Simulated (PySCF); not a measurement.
Compound: [NbO2(OH)2]- (charge -1 and singlet state).
Structure used (PBE0-D3(BJ)/def2-SVP), in Å, numbered top down from 1:
```xyz
7
H2NbO4 angstrom
Nb     0.2144    0.0980    0.4195
O      0.3953    0.4486    2.1237
O      1.7638    0.0626   -0.4003
O     -0.8946    1.4861   -0.4600
H     -0.5654    1.7735   -1.3162
O     -0.6460   -1.6712    0.1716
H     -0.2675   -2.1975   -0.5383
```

The closed-shell ground state was solved at several levels (PySCF, density fitting, gas phase). Atoms past krypton carry effective core potentials; spin–orbit coupling is left out. No diffuse functions stand in pcSseg-1 (def2-TZVP on Nb), which bears on an anion's orbital energies.

| level | basis functions | HOMO (eV) | LUMO (eV) | gap (eV) |
| --- | --- | --- | --- | --- |
| CAM-B3LYP/def2-SVPD | 142 | -4.16 | 3.86 | 8.02 |
| B3LYP/pcSseg-1 (def2-TZVP on Nb) | 118 | -2.05 | 3.58 | 5.63 |

**Question.** Estimate the row for PBE0/pcSseg-1 (def2-TZVP on Nb), a basis of 118 functions; the other rows only guide the guess.

**Answer.** HOMO -2.33 eV, LUMO 3.88 eV, gap 6.21 eV.

**Question.** Over all these levels, which gives the widest orbital gap and which the narrowest?

**Answer.** CAM-B3LYP/def2-SVPD (range-separated hybrid) has the widest, 8.02 eV, and B3LYP/pcSseg-1 (def2-TZVP on Nb) (global hybrid, 20 % exact exchange) the narrowest, 5.63 eV. Functional and basis both differ between the two, so the spread mixes both effects.

Wall times with 7 atoms in the input: B3LYP/pcSseg-1 Nb:def2-TZVP NMR shielding, 7.4 s; PBE0/pcSseg-1 Nb:def2-TZVP NMR shielding, 7.8 s; TDDFT CAM-B3LYP/def2-SVPD, 21 s. They ran on one thread (processor not recorded). This isn't a like-for-like benchmark.
